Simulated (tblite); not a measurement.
Compound: C5H5BrF2Ge.
Numbering: `[F:1][C:2]([F:3])([Br:4])[C:5]1=[CH:6][CH:7]=[CH:8][GeH2:9]1` (hydrogens: H10 on C6; H11 on C7; H12 on C8; H13, H14 on Ge9)

Computed with GFN2-xTB (tblite), gas phase: L-BFGS steps from a force-field or distance-geometry start until the largest atomic force falls under 0.01 eV/Å.

Step 49: E = -779.9562 eV
```
atom  x, y, z in Å  |  force x, y, z in eV/Å
F1     -2.2331    1.4743   -0.7003    0.009  -0.023  -0.016
C2     -1.9826    0.1878   -0.3742   -0.048   0.036  -0.041
F3     -2.5933   -0.5688   -1.2981    0.039   0.030   0.071
Br4    -2.9325   -0.1051    1.3569   -0.019  -0.044   0.002
C5     -0.5529   -0.0449   -0.2002   -0.038  -0.015  -0.061
C6      0.1287   -1.1329   -0.5796    0.013   0.051   0.003
C7      1.5570   -1.1193   -0.2857    0.005   0.027   0.045
C8      2.0587   -0.0419    0.3309   -0.006   0.013   0.026
Ge9     0.6249    1.2446    0.6788    0.076   0.006   0.024
H10    -0.3132   -1.9808   -1.0844    0.004   0.011   0.027
H11     2.1527   -1.9748   -0.5674   -0.001  -0.014  -0.023
H12     3.0975    0.0428    0.5981    0.010  -0.024  -0.035
H13     0.6962    2.5670   -0.0199   -0.012  -0.049  -0.013
H14     0.2914    1.4514    2.1227   -0.033  -0.005  -0.011
```

Step 50: E = -779.9569 eV
```
atom  x, y, z in Å  |  force x, y, z in eV/Å
F1     -2.2297    1.4804   -0.6882    0.002  -0.036  -0.004
C2     -1.9822    0.1901   -0.3743   -0.049   0.033  -0.031
F3     -2.5943   -0.5564   -1.3048    0.033   0.025   0.067
Br4    -2.9335   -0.1204    1.3564   -0.008  -0.032  -0.021
C5     -0.5533   -0.0461   -0.2020   -0.018   0.016  -0.038
C6      0.1292   -1.1342   -0.5783    0.003   0.030   0.007
C7      1.5569   -1.1205   -0.2829    0.010   0.022   0.033
C8      2.0588   -0.0421    0.3314    0.000   0.018   0.022
Ge9     0.6258    1.2450    0.6758    0.048   0.014   0.023
H10    -0.3118   -1.9843   -1.0797   -0.002   0.005   0.016
H11     2.1529   -1.9761   -0.5637   -0.002  -0.013  -0.021
H12     3.0977    0.0436    0.5966    0.018  -0.025  -0.027
H13     0.6937    2.5654   -0.0275   -0.006  -0.051  -0.007
H14     0.2893    1.4550    2.1190   -0.028  -0.005  -0.018
```

Question: Estimate the geometry and energy of step 51. (The exact step hangs on the optimiser's Hessian estimate; all steps are aligned on step 50, rigid shifts and turns removed.)

Answer: E = -779.9579 eV, largest force 0.065 eV/Å
```
atom  x, y, z in Å  |  force x, y, z in eV/Å
F1     -2.2274    1.4890   -0.6654   -0.010  -0.012   0.004
C2     -1.9816    0.1940   -0.3743   -0.024   0.020   0.003
F3     -2.5927   -0.5347   -1.3169    0.005  -0.009   0.030
Br4    -2.9354   -0.1510    1.3523    0.001  -0.018  -0.041
C5     -0.5533   -0.0456   -0.2046    0.022   0.061   0.007
C6      0.1295   -1.1347   -0.5752   -0.014  -0.006   0.012
C7      1.5564   -1.1228   -0.2773    0.014   0.012   0.005
C8      2.0599   -0.0428    0.3323    0.010   0.022   0.016
Ge9     0.6294    1.2467    0.6711   -0.007   0.021   0.016
H10    -0.3114   -1.9877   -1.0706   -0.009  -0.008   0.000
H11     2.1508   -1.9804   -0.5571   -0.005  -0.002  -0.013
H12     3.0995    0.0443    0.5931    0.028  -0.027  -0.013
H13     0.6901    2.5626   -0.0421    0.006  -0.050   0.003
H14     0.2857    1.4627    2.1126   -0.018  -0.004  -0.030
```

The energy changes by -0.0010 eV. The first-order estimate −F·Δx gives -0.0015 eV and the mean of the old and new forces, exact on a quadratic surface, -0.0010 eV. The step makes an angle of 80° with the force vector and moves no atom by more than 0.031 Å.

The cost below is that of the whole relaxation. Hardware: one thread, Arm Neoverse V1 (aarch64), shared host. Cost: 0.62 s wall.
